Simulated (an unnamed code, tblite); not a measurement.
Forces on In(OEt2)F3 (C4H10F3InO) at its PBE-D4/def2-SVP geometry. Total charge 0; singlet.

In the def2 sets In takes a core potential; there is no spin–orbit coupling. The xTB rows come from tblite.

GFN1-xTB (tblite), largest force 0.91 eV/Å:

```xyz
19
positions Å, forces eV/Å
In   -0.859    2.164   -0.704   -0.054    0.243   -0.169
O    -0.107    0.187    0.122    0.399   -0.276    0.016
C     0.231   -0.751   -0.944    0.365    0.277    0.387
C    -1.054   -1.235   -1.585   -0.479   -0.213   -0.294
C     0.912    0.373    1.150   -0.142    0.404   -0.581
C     0.861   -0.732    2.188    0.064   -0.432    0.496
H     0.800   -1.589   -0.492   -0.278    0.286   -0.248
H     0.887   -0.217   -1.666   -0.277   -0.353    0.203
H    -1.652   -1.836   -0.873    0.363    0.331   -0.328
H    -1.685   -0.385   -1.924    0.469   -0.438    0.215
H    -0.818   -1.862   -2.467   -0.090    0.332    0.484
H     1.905    0.447    0.657   -0.373   -0.125    0.279
H     0.671    1.360    1.596    0.182   -0.520   -0.002
H     1.094   -1.728    1.759   -0.168    0.589    0.130
H     1.609   -0.528    2.980   -0.399   -0.038   -0.441
H    -0.140   -0.778    2.662    0.504    0.049   -0.322
F     0.631    2.288   -2.005   -0.685   -0.027    0.592
F    -0.666    3.122    1.020   -0.125   -0.349   -0.773
F    -2.621    1.700   -1.473    0.724    0.263    0.358
```

GFN2-xTB (tblite), largest force 0.81 eV/Å:

```
In -0.084 -0.038 -0.067
O 0.442 -0.389 0.094
C 0.339 0.426 0.457
C -0.446 -0.248 -0.312
C -0.123 0.359 -0.712
C 0.070 -0.421 0.528
H -0.272 0.301 -0.192
H -0.318 -0.325 0.195
H 0.374 0.340 -0.347
H 0.494 -0.454 0.191
H -0.114 0.358 0.520
H -0.391 -0.096 0.264
H 0.163 -0.556 -0.042
H -0.160 0.600 0.191
H -0.458 -0.076 -0.488
H 0.557 0.042 -0.320
F -0.052 0.004 0.063
F -0.060 0.023 -0.090
F 0.041 0.150 0.066
```

PBE-D4/def2-TZVP (unnamed code), largest force 0.42 eV/Å:

```
In -0.011 -0.092 0.042
O -0.250 0.151 -0.022
C 0.339 -0.193 -0.162
C -0.195 -0.064 -0.043
C 0.310 0.234 0.074
C -0.033 -0.184 0.138
H -0.155 0.226 -0.105
H -0.159 -0.184 0.182
H 0.163 0.154 -0.186
H 0.179 -0.261 0.036
H -0.044 0.170 0.225
H -0.264 -0.040 0.124
H 0.118 -0.301 -0.056
H -0.060 0.268 0.105
H -0.187 -0.037 -0.209
H 0.268 0.019 -0.125
F -0.130 0.049 0.087
F -0.073 -0.046 -0.220
F 0.183 0.133 0.115
```

Wall times with 19 atoms in the input: PBE-D4/def2-TZVP single point in the unnamed code, 2.5 s on one NVIDIA H100 GPU, with 2 threads of AMD EPYC 7R13. The times give a sense of scale. The hosts and some GPUs were shared, and the unnamed code was a development build.
